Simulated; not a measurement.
Geometry (Å), basis def2-TZVPD:
```xyz
3

Hf    -0.06484    -0.17618    -0.11732
O      1.30017     0.97737    -0.30652
O     -0.71661     0.60824     1.36241
```

Output of a run of the program:

```
Functional definition: r2SCAN
integrals: 0.04 GiB planned
735 factors; their error is unknown
mean field: 0.47 GiB planned
mean field evaluation 1: about -5361.4230 eV, gradient 9.2e1 eV
mean field evaluation 2: about -4907.2635 eV, gradient 2.6e2 eV
mean field evaluation 4: about -5391.2003 eV, gradient 2.0e1 eV
mean field evaluation 8: about -5392.9941 eV, gradient 8.9e-2 eV
mean field evaluation 16: about -5392.9882 eV, gradient 1.7e-4 eV
mean field -5392.98818046 eV, -198.1886601331 hartree, gradient 3.2e-5 eV, S^2 0.782352; 0 other end points of the search recorded, 0 dependent functions left out
the calculation of the forces begins
reference -5392.98819903 eV, -198.1886608156 hartree; 14, 13 occupied and 109, 110 virtual orbitals, 735 factors
Total energy: -5392.98819903 eV, -198.1886608156 hartree
Atom 0 at    -0.064840    -0.176179    -0.117320 Å, force     0.047482     0.129016     0.085914 eV/Å
Atom 1 at     1.300172     0.977367    -0.306524 Å, force    -0.107614    -0.079859     0.026450 eV/Å
Atom 2 at    -0.716615     0.608245     1.362407 Å, force     0.060132    -0.049157    -0.112363 eV/Å
Dipole moment:    -0.394011    -1.070586    -0.712920 e Å
```

Task: Write an input that produces this run.

Result: One answer among several that fit: 
Input:
```yaml
crystal:
  periodic: [false, false, false]
  atoms:
    - {symbol: Hf, position_ang: [-0.06483973, -0.17617913, -0.11732038]}
    - {symbol: O, position_ang: [1.30017240, 0.97736726, -0.30652361]}
    - {symbol: O, position_ang: [-0.71661485, 0.60824491, 1.36240707]}
basis:
  gaussian:
    orbitals: def2-TZVPD
hamiltonian:
  xc: {name: r2SCAN}
total_charge: 1
magnetization: {spin_polarized: true, initial_magnetization: 1}
output: {forces: true}
```

The spin state was set by rule; other spins were not relaxed.
